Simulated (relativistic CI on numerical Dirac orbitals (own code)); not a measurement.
Computed by Dirac-Coulomb-Breit CI, KLI orbitals optimised for each configuration, a model potential for QED, unscaled Slater integrals (own radial code, finite nucleus).

The strongest absorption lines from the ground level of an ion, among the configurations computed and to levels below about 62.6 eV (vacuum wavelength in nm, gf): 20.029 (2.2), 20.192 (0.81), 23.617 (0.28), 23.892 (0.89), 24.293 (0.21), 37.059 (0.53), 39.198 (1.4), 41.139 (0.41).

**Question.** Which ion is it?
A. Hs5+
B. Cn9+
C. Lv13+
D. Cn11+

**Answer.** B. Cn9+ has 103 electrons and the ground level 6p⁶6d³ ⁴F3/2; the strongest line goes to 6p⁵6d⁴ ⁴D°1/2. The pattern of lines fixes the number of electrons, and along that sequence the line energies rise steadily with the charge (about as its square where n changes within one kind of shell, about linearly where n is kept but much faster in heavy ions where fine structure, which grows about as Z⁴, sets the gap, and irregularly where shells cross), which fixes Z. Configurations outside the model, such as inner-shell arrays, can give stronger lines. At this charge energies of transitions that change n are usually good to better than 1 %, and those within a shell (Δn = 0) to a few per cent. Terms inside the open d or f shell come out 10 to 20 % too wide with unscaled integrals. Levels and lines within the n = 5 or 6 shells can be off by up to 10 % or somewhat more, and those that change n by about 2 %, since core polarisation is missing.

LS names give the leading component of a level, which can be under half, so a name can repeat, a term be missing and a line seem to break the LS rules.

The calculation behind this took 4.6 s on one thread of Intel Xeon 6975P-C (Granite Rapids). The host was shared with other jobs, which can slow a run.
